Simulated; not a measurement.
All-electron atom: Sg2+ in [Rn] 5f13 6d3 7s1 7p1 (not the ground configuration). All-electron calculation, scalar-relativistic Kohn-Sham, PBEsol, spin-unpolarised, spherical densities, finite nucleus; Fermi nuclear charge, rms radius 5.97 fm (estimated from 0.836 A^(1/3) + 0.57 fm). Program: a radial shooting solver on a logarithmic mesh with Libxc functionals.

Normalised radial functions P(r) = r R(r), r in bohr:

```
   r/bohr * 7s, o 6d (the largest magnitude, 0.818, reaches the edge; | marks zero, & curves that meet)
 0.002735                             o *
 0.003736                             o *
 0.005145                             o *
 0.007085                             o *
 0.009757                             o*
  0.01333                            *o
  0.01836                           * |o
  0.02528                          *  | o
  0.03481                          *  |  o
  0.04756                             *    o
  0.06549                             |  *  o
  0.09019                             |   *o
   0.1242                             |&
   0.1697                       o*    |
   0.2337                     o   *   |
   0.3218                            o|    *
   0.4432                             |       *  o
   0.6055                          *  |          o
   0.8338                *         o  |
    1.148         o              *    |
    1.581  o                          |             *
     2.16      o                      |                       *
    2.975                o            |                   *
    4.097                        o    |        *
    5.642                            o| *
    7.708                             &
    10.61                             &
```

7s: eigenvalue -24.555 eV, 6 radial nodes at r = 0.0116, 0.0496, 0.129, 0.278, 0.571, 1.26 bohr, <r> = 2.55 bohr, 90 % of the charge inside 3.62 bohr. 6d: eigenvalue -24.480 eV, 3 radial nodes at r = 0.128, 0.329, 0.794 bohr, <r> = 1.92 bohr, 90 % of the charge inside 2.87 bohr.

Run time: the calculation behind this needed 0.11 s of wall time on one thread (processor not recorded).
